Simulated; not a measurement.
Task: Isoelectronic series with 46 electrons, all held in the configuration [Kr] 4d10, which need not be the ground one along the series. Method: scalar-relativistic Kohn-Sham, PBE, spin-unpolarised, spherical densities, point nucleus; computed with a radial shooting solver on a logarithmic mesh with Libxc functionals. Total energies (hartree) and mean radii <r> (bohr):

ion    E (hartree)      4d      4p
Pd     -5045.89144   1.590   1.044
Xe8+   -7431.63452  0.8509  0.7584
Sm16+  -10347.1983  0.6213  0.5897
Yb24+  -13820.0155  0.4942  0.4819
Pt32+  -17888.2983  0.4114  0.4068
Rn40+  -22603.6462  0.3526  0.3512
No56+  -34291.9289  0.2740  0.2738
Ds64+  -41527.2712  0.2462  0.2456
Og72+  -50022.3626  0.2234  0.2220

Estimate the row of Pu48+.

Result: E (hartree) -28037.2604; 4d 0.3085; 4p 0.3081.

Cost: 10 timed runs behind this needed 0.11 to 0.12 s of wall time each (median 0.12 s), on one thread (processor not recorded).
